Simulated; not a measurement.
Reactions of C₂H₆AlFO (`[CH3][Al]([OH])[CH2]F`).

Program: an electronic-structure code. Geometries: PBE0-D4/def2-TZVP. ΔE: electronic, gas phase. CCSD(T)/CBS adds triple-zeta CCSD(T) − MP2 to the extrapolated MP2 energy (def2 sets, frozen cores). This one scheme is used for every species. DFT in def2-TZVPP. Elements past krypton have def2 core potentials. For Au, Br, I outer-core shells are correlated without core-valence functions, which leaves a few kJ/mol of doubt a bond. Scalar relativity is left out up to krypton. One conformer a species, not always the lowest. Close contacts that the SMILES don't draw, and that count in the energies: Cl···Al 2.60 Å in `[CH3][Al]([OH])[CH2]Cl`.

| reaction | r2SCAN-D4 (kJ/mol) | CCSD(T)/CBS(def2) (kJ/mol) |
| --- | --- | --- |
| `[CH3][Al]([OH])[CH2]F` + `CI` → `FCCI` + `[CH3][AlH][OH]` | 6 | 2 |
| `[CH3][Al]([OH])[CH2]F` + H₂ → `[CH3][Al]([CH3])[OH]` + H–F | -131 | -143 |
| `[CH3][Al]([OH])[CH2]F` + HCl → `[CH3][Al]([OH])[CH2]Cl` + H–F | -49 | -57 |
| `[CH3][Al]([OH])[CH2]F` + H₂S → `[CH3][Al]([OH])[SH]` + `CF` | -144 | -143 |
| `[CH3][Al]([OH])[CH2]F` → `CO[CH2][AlH][F]` | 42 | 40 |
| `[CH3][Al]([OH])[CH2]F` + HBr → `[CH3][Al]([OH])[Br]` + `CF` | -197 | -198 |
| `[CH3][Al]([OH])[CH2]F` + H₂ → `[OH][AlH][CH2]F` + CH₄ | -19 | -22 |
| `[CH3][Al]([OH])[CH2]F` → `C[CH2][Al]([OH])[F]` | -246 | -255 |
| `[CH3][Al]([OH])[CH2]F` + `[OH][Au]` → `C[O][Au]` + `[OH][AlH][CH2]F` | 97 | 104 |
| `[CH3][Al]([OH])[CH2]F` + `O[SiH3]` → `[CH3][Al]([OH])[O][SiH3]` + `CF` | -189 | -191 |

Largest T1 diagnostic: 0.033, for `C[O][Au]`, so its coupled-cluster energy is less sure.

Wall times of runs on species here (2 to 12 atoms): PBE0-D4/def2-TZVPP single point (22 runs), 0.05 to 6.5 s each; r2SCAN-D4/def2-TZVPP single point (22 runs), 0.2 to 11 s each; PBE0-D4/def2-TZVP vibrational analysis (19 runs), 0.15 s to 4.7 min each; CCSD(T)/def2-TZVPP single point (22 runs), 0.1 s to 3.5 min each. They ran on 2 to 4 threads of various AMD EPYC, Arm Neoverse and Intel Xeon processors (where recorded). Some hosts were shared, and the program was a development build.
